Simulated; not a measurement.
## Eu(NC)3 in a box, plane waves

DFT PBE, spin-orbit coupling, plane waves, PAW, molecule in a box. The geometry was relaxed with Gaussian bases (PBE0; Eu lcecp-1-SVP with ECP52, N def2-SVP, C def2-SVP).

```yaml
crystal:
  lattice:
    - [14.13, 0.0, 0.0]
    - [0.0, 14.93, 0.0]
    - [0.0, 0.0, 9.0]
  atoms:
    - { symbol: Eu, position: [0.43960793, 0.49996919, 0.5], spin: 6.0, spin_axis: [0.0, 0.0, 1.0] }
    - { symbol: "N", position: [0.597862, 0.49996651, 0.5] }
    - { symbol: C, position: [0.6818719, 0.49996517, 0.5] }
    - { symbol: "N", position: [0.36048337, 0.62967917, 0.5] }
    - { symbol: C, position: [0.31847912, 0.6985365, 0.5] }
    - { symbol: "N", position: [0.36047771, 0.37026256, 0.5] }
    - { symbol: C, position: [0.31847134, 0.30140656, 0.5] }
basis:
  ecutwfc: 420
  ecutrho_ratio: 4
kpoints:
  mp_grid: { grid: [1, 1, 1] }
hamiltonian:
  xc: pbe
scf:
  occupations: { method: gaussian, width: 0.01 }
output:
  forces: true
  eigenvalues: true
  populations: true
  hubbard: { sites: [{ species: Eu, l: f }] }
  write_density: true
  write_potential: true
  elf: true
  volumetric_format: npy
magnetization:
  noncollinear: true
  spin_orbit: true
```

Command:
```sh
dft run input.yaml --threads 2 --pin off --max-ram 5120MiB --backend cpu --events-out ev --progress --plain --runs-dir out
```
It took 120 s on 2 threads of Intel(R) Xeon(R) Platinum 8559C (Emerald Rapids) (shared host), peak memory 3.2 GiB.

(1) How does the SCF go?

(2) Which levels lie next to the highest filled one (eV, counted from it)?

(3) How is the f shell of Eu1 filled?

(4) What forces are left at this geometry, relaxed with Gaussian bases (eV/Å)?

The open shells may stand above their lowest state.

Some levels are partly filled under the smearing.

The forces come from the other functional as well as from the basis.

A frequency check found unstable modes (1, the lowest at -18 cm⁻¹), so the relaxed geometry is a saddle point, or these are noise. An lcecp potential fixes the number of 4f electrons, so in runs with it no electron can move into or out of that shell.

Results:

(1) 
```
SCF iter   1: F=—  HF=-10682.984777 eV  |F-HF|=—  |Δ(HF+E_count)|=         —  Δρ=6.82e-2
preconditioner: auto → Resta (q_TF=auto, 1.457 Å⁻¹)  ε∞=1.4  [insulator: Δε(μ)=0.111 eV  Ē_g=7.013 eV  σ=0.010 eV  W_gap=1.00  n_s
spin=Noncollinear: Resta preconditioning applied to the charge; magnetization (m_x, m_y, m_z) channels mix plain (no charge-respon
SCF iter   2: F=—  HF=-10670.890662 eV  |F-HF|=—  |Δ(HF+E_count)|=    1.21e1  Δρ=2.75e-2
preconditioner: auto → none  [metal: Δε(μ)=0.006 eV  Ē_g=4.949 eV  σ=0.010 eV  W_gap=0.31  n_scr=92 (ndim 8)  ℏωp=4.7 eV  f_vac=0.
...
SCF iter  37: F=—  HF=-10676.395216 eV  |F-HF|=—  |Δ(HF+E_count)|=   1.69e-6  Δρ=6.08e-5
SCF iter  38: F=—  HF=-10676.395215 eV  |F-HF|=—  |Δ(HF+E_count)|=   1.48e-6  Δρ=1.29e-5
SCF iter  39: F=—  HF=-10676.395215 eV  |F-HF|=—  |Δ(HF+E_count)|=   1.39e-8  Δρ=1.04e-5
SCF iter  40: F=—  HF=-10676.395215 eV  |F-HF|=—  |Δ(HF+E_count)|=   3.07e-8  Δρ=5.37e-6
SCF iter  41: F=-10676.395215 eV  HF=-10676.395215 eV  |F-HF|=2.07e-8  |Δ(HF+E_count)|=   5.89e-9  Δρ=1.22e-6
```

(2) Filled: -0.53, -0.45, -0.41, -0.39, -0.39, -0.33, -0.33, -0.23, -0.08, 0.00. Empty: 0.00, 3.47, 3.60, 3.92, 4.00, 4.07, 4.07, 4.14.

(3) Natural occupations, full = 1; spinor: 0.00, 0.00, 0.01, 0.01, 0.01, 0.02, 0.03, 0.66, 0.77, 1.00, 1.00, 1.00, 1.00, 1.00; in all 6.49 e. Spin moment (0.00, 0.00, 6.29) μB, orbital moment (0.00, 0.00, -1.09) μB.

(4) 
```
Eu  -0.01  0.00  0.00
N    0.83  0.00  0.00
C   -0.21  0.00  0.00
N   -0.42  0.73  0.00
C    0.11 -0.19  0.00
N   -0.42 -0.73  0.00
C    0.11  0.19  0.00
```
